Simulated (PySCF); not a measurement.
Isomers of C7H6N2O, one GFN2-xTB conformer each. Single-point energies are computed at PBE0/pcSseg-1 (PySCF, gas phase, no added dispersion term), electronic only.

Problem. Rank them by PBE0/pcSseg-1 energy, lowest first (kcal/mol).
A. `[N:1]#[C:2][c:3]1[n:4][o:5][cH:6][c:7]1[CH:8]1[CH2:9][CH2:10]1` with C6–C7–C8–C9 -36°
B. `[CH:1]#[C:2][c:3]1[n:4][n:5][c:6]([CH:7]2[CH2:8][CH2:9]2)[o:10]1` with N5–C6–C7–C8 -39°
C. `[N:1]#[C:2][C@@:3]12[CH2:4][CH2:5][CH2:6][C@:7]1([C:8]#[N:9])[O:10]2` with C2–C3–C4–C5 167°, C3–C4–C5–C6 -31°, C4–C5–C6–C7 31°, C5–C6–C7–C8 -167°

Solution. C (0.0), A (19.0), B (33.6).

As drawn, the lowest has a C≡N group, which the highest lacks; the highest has an aromatic ring, a C≡C bond and an N–N linkage, which the lowest lacks. GFN2-xTB itself gives, in the same order: 0.0, 5.9, 1.6. Both levels put the same isomer lowest; measured from each level's own lowest isomer, the values differ by up to 32.0 kcal/mol (C#Cc1nnc(C2CC2)o1: 1.6 against 33.6).

Problem. Which frontier levels, dipoles and rotational constants go with these structures?

Solution. 
```tsv
SMILES	HOMO (eV, PBE0/pcSseg-1)	LUMO (eV)	dipole (D)	A, B, C (MHz)
N#C[C@@]12CCC[C@]1(C#N)O2	-8.88	-0.91	6.34	1731, 1554, 949.4
N#Cc1nocc1C1CC1	-7.76	-1.68	5.41	1941, 1191, 783.3
C#Cc1nnc(C2CC2)o1	-7.24	-1.37	3.38	5496, 722.4, 671.9
```

Cost: 3 timed runs behind this (PBE0/pcSseg-1 NMR shielding; inputs of 16 atoms) needed 34 to 94 s of wall time each, on one thread of Intel Xeon at 2.7 GHz (where recorded). Some hosts were shared with other jobs, which can slow a run.
